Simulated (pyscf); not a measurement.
## Rearrangement: •HC=C=O -> cyclic C₂HO (SMILES [C]1=CO1) [doublet]

Gas phase, doublet surface, charge 0. Bonds broken: C2–H4. Bonds formed: C1–H4, C2–O3. Single points on ωB97X-D3(BJ)/def2-SVP structures (PySCF, gas phase).

Transition state (Å):

```xyz
4

C     -1.2147    -0.4417    -0.0252
C     -0.4055    -0.0601     1.0584
O     -1.3382    -1.5915    -0.4603
H     -1.7493     0.4536    -0.4574
```

One imaginary mode, 342i cm⁻¹; descent along it reached the two sides named.

```
bond   change  reactant side (Å)  saddle  product side
-----  ------  -----------------  ------  ------------
C2–H4  breaks              1.074   2.090         2.395
C1–H4   forms              2.342   1.129         1.089
C2–O3   forms              2.451   2.350         1.543
```

Electronic energies relative to the reactant's lowest minimum found (eV):

```json
[
 {"level": "ωB97X-D3(BJ)/def2-TZVP", "barrier": "2.67", "reaction energy": "+2.21", "reverse barrier": "0.46"},
 {"level": "PBE/def2-TZVP", "barrier": "2.98", "reaction energy": "+2.36", "reverse barrier": "0.62"},
 {"level": "r²SCAN/def2-TZVP", "barrier": "3.02", "reaction energy": "+2.46", "reverse barrier": "0.56"},
 {"level": "B3LYP-D3(BJ)/def2-TZVP", "barrier": "2.79", "reaction energy": "+2.44", "reverse barrier": "0.34"},
 {"level": "PBE0-D3(BJ)/def2-TZVP", "barrier": "2.87", "reaction energy": "+2.35", "reverse barrier": "0.52"},
 {"level": "M06-2X/def2-TZVP", "barrier": "2.81", "reaction energy": "+2.22", "reverse barrier": "0.58"},
 {"level": "ωB97M-D3(BJ)/def2-TZVP", "barrier": "2.70", "reaction energy": "+2.24", "reverse barrier": "0.46"},
 {"level": "HF/def2-TZVP", "barrier": "2.04", "reaction energy": "+2.51", "reverse barrier": "-0.47"}
]
```

With ωB97M-D3(BJ)/def2-TZVP energies and thermal terms (ideal gas, 1 atm, RRHO with modes under 100 cm⁻¹ raised to 100, one conformer, R ln 2 for rigid chiral ones), in eV:

| T (K) | ΔH‡ | ΔG‡ | ΔH | ΔG |
|---|---|---|---|---|
| 298 | 2.64 | 2.64 | +2.24 | +2.23 |
| 600 | 2.61 | 2.65 | +2.23 | +2.22 |
| 900 | 2.58 | 2.67 | +2.23 | +2.22 |
| 1200 | 2.56 | 2.71 | +2.23 | +2.22 |

At HF this geometry lies under the product side, so the HF row gives no true barrier: the point is not a saddle between these sides at that level, and its HF solution is spin-contaminated (⟨S²⟩ 0.92, against 0.75 for a pure doublet) and not the lowest one. The PBE and PBE0 solutions at the saddle are contaminated too (0.87 and 0.89, against 0.77 to 0.78 with the other functionals), so their barriers may belong to another spin solution. One saddle was located; it need not be the lowest between these sides.
